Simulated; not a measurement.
Input (wB97X-V/def2-TZVP):

Input:
```yaml
crystal:
  periodic: [false, false, false]
  atoms:
    - {symbol: W, position_ang: [-0.00000000, -0.00000000, -0.20658329]}
    - {symbol: F, position_ang: [0.00000000, 0.00000000, 1.69857375]}
basis:
  gaussian:
    orbitals: def2-TZVP
hamiltonian:
  xc: {name: wB97X-V}
magnetization: {spin_polarized: true, initial_magnetization: 5}
relax: {f_tol: 0.003, max_steps: 100}
```

End of the output:

```
117 factors; integrals over basis functions are off by at most 1.2e-5 eV
mean field: 0.33 GiB planned
mean field evaluation 1: about -4537.2891 eV, gradient 1.9e1 eV
mean field evaluation 2: about -4537.2631 eV, gradient 2.4e1 eV
mean field evaluation 4: about -4538.9776 eV, gradient 1.4e0 eV
mean field evaluation 8: about -4539.0466 eV, gradient 9.6e-2 eV
mean field evaluation 16: about -4539.0471 eV, gradient 4.4e-4 eV
mean field -4539.04705939 eV, -166.8069027558 hartree, gradient 6.6e-5 eV, S^2 8.753651; 1 other end points of the search recorded, 0 dependent functions left out
the calculation of the forces begins
reference -4539.04706149 eV, -166.8069028333 hartree; 14, 9 occupied and 57, 62 virtual orbitals, 536 factors
relax step   1: F+E_penalty+E_count = -4539.04705939 eV  Δ(F+E_penalty+E_count) = +0.000e0 eV  max|allowed force component| = 2.159e-1 eV/Å  Δτ_max = 0.0000 Å  (50 SCF iters, accepted)
these checks for a lower state are left out or cut short: starts, cluster_reference, orbital_swaps, neighbouring_geometries, increment
integrals: 0.03 GiB planned
536 factors; their error is unknown
integrals: 0.06 GiB planned
117 factors; integrals over basis functions are off by at most 1.2e-5 eV
mean field: 0.33 GiB planned
mean field -4539.04796464 eV, -166.8069360233 hartree, gradient 2.3e-5 eV, S^2 8.753625; 0 other end points of the search recorded, 0 dependent functions left out
the calculation of the forces begins
reference -4539.04796675 eV, -166.8069361010 hartree; 14, 9 occupied and 57, 62 virtual orbitals, 536 factors
relax step   2: F+E_penalty+E_count = -4539.04796464 eV  Δ(F+E_penalty+E_count) = -9.053e-4 eV  max|allowed force component| = 3.094e-2 eV/Å  Δτ_max = 0.0037 Å  (54 SCF iters, accepted)
these checks for a lower state are left out or cut short: starts, cluster_reference, orbital_swaps, neighbouring_geometries, increment
integrals: 0.03 GiB planned
536 factors; their error is unknown
integrals: 0.06 GiB planned
117 factors; integrals over basis functions are off by at most 1.2e-5 eV
mean field: 0.33 GiB planned
mean field evaluation 32: about -4539.0336 eV, gradient 5.3e-1 eV
mean field -4539.04798314 eV, -166.8069367033 hartree, gradient 2.3e-5 eV, S^2 8.753621; 0 other end points of the search recorded, 0 dependent functions left out
the calculation of the forces begins
reference -4539.04798526 eV, -166.8069367810 hartree; 14, 9 occupied and 57, 62 virtual orbitals, 536 factors
relax step   3: F+E_penalty+E_count = -4539.04798314 eV  Δ(F+E_penalty+E_count) = -1.850e-5 eV  max|allowed force component| = 2.494e-4 eV/Å  Δτ_max = 0.0006 Å  (48 SCF iters, accepted)
integrals: 0.03 GiB planned
536 factors; their error is unknown
integrals: 0.06 GiB planned
117 factors; integrals over basis functions are off by at most 1.2e-5 eV
mean field: 0.33 GiB planned
mean field evaluation 64: about -4539.0480 eV, gradient 2.6e-5 eV
mean field -4539.04798314 eV, -166.8069367033 hartree, gradient 2.6e-5 eV, S^2 8.753621; 2 other end points of the search recorded, 0 dependent functions left out
the calculation of the forces begins
reference -4539.04798526 eV, -166.8069367810 hartree; 14, 9 occupied and 57, 62 virtual orbitals, 536 factors
Total energy: -4539.04798526 eV, -166.8069367810 hartree
Atom 0 at     0.000000    -0.000000    -0.202331 Å, force     0.000000     0.000000    -0.000249 eV/Å
Atom 1 at    -0.000000     0.000000     1.694321 Å, force    -0.000000     0.000000     0.000249 eV/Å
Dipole moment:    -0.000000     0.000000    -0.557977 e Å
```

The spin state was set by rule; other spins were not relaxed.
